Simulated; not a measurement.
The radium ion Ra+, configuration [Rn] 5f1 (not the ground configuration).

All-electron calculation, scalar-relativistic Kohn-Sham, SCAN, spin-polarised, spherical densities, finite nucleus; open shells are filled with parallel spins first (spin-orbit coupling, left out, can overturn this in heavy ions); meta-GGA in the generalised Kohn-Sham scheme; Fermi nuclear charge, rms radius 5.7211 fm. Program: a radial shooting solver on a logarithmic mesh with Libxc functionals.

Energy parts (eV):
total: -679369.80
kinetic: 784621.67
electron-nucleus: -1707444.02
Hartree: 255362.63
exchange-correlation: -11910.09

Orbitals (lengths in bohr, moments of r in powers of bohr; <r^-3> diverges for s and p1/2):
| orbital | occ. | eigenvalue (eV) | <r^-3> | <r^2> |
|---|---|---|---|---|
| 1s down | 1 | -104242.9 | - | 0.0002963 |
| 1s up | 1 | -104242.9 | - | 0.0002963 |
| 2s down | 1 | -19196.84 | - | 0.004449 |
| 2s up | 1 | -19196.84 | - | 0.004449 |
| 2p down | 3 | -16178.68 | 39430 | 0.003896 |
| 2p up | 3 | -16178.68 | 39430 | 0.003896 |
| 3s up | 1 | -4781.185 | - | 0.02849 |
| 3s down | 1 | -4781.174 | - | 0.02849 |
| 3p up | 3 | -3929.250 | 9408 | 0.03011 |
| 3p down | 3 | -3929.238 | 9408 | 0.03011 |
| 3d up | 5 | -3135.522 | 1083 | 0.02505 |
| 3d down | 5 | -3135.512 | 1083 | 0.02505 |
| 4s up | 1 | -1184.908 | - | 0.1332 |
| 4s down | 1 | -1184.898 | - | 0.1332 |
| 4p up | 3 | -904.9920 | 2409 | 0.1540 |
| 4p down | 3 | -904.9827 | 2409 | 0.1540 |
| 4d up | 5 | -604.2677 | 250.7 | 0.1699 |
| 4d down | 5 | -604.2568 | 250.7 | 0.1699 |
| 4f up | 7 | -280.4875 | 54.28 | 0.1773 |
| 4f down | 7 | -280.4703 | 54.28 | 0.1773 |
| 5s up | 1 | -251.3569 | - | 0.6005 |
| 5s down | 1 | -251.3403 | - | 0.6004 |
| 5p up | 3 | -168.0188 | 521.9 | 0.7656 |
| 5p down | 3 | -167.9755 | 522.2 | 0.7653 |
| 5d up | 5 | -75.8308 | 42.25 | 1.133 |
| 5d down | 5 | -75.7185 | 42.32 | 1.132 |
| 6s up | 1 | -41.4545 | - | 3.191 |
| 6s down | 1 | -41.3506 | - | 3.204 |
| 6p up | 3 | -22.9350 | 73.87 | 4.908 |
| 6p down | 3 | -22.7849 | 74.27 | 4.875 |
| 5f up | 1 | -2.3501 | 0.7211 | 40.80 |

The highest occupied level is 5f up at -2.350 eV. The spin density at the nucleus is 1.750 e/bohr^3 (1s 0.022, 2s -0.044, 3s -0.304, 4s 0.142, 5s -0.593, 6s 2.526). The density falls to 0.001 e/bohr^3 at r = 4.20 bohr.

The run behind this took 0.5 s (wall time) on one thread (processor not recorded).
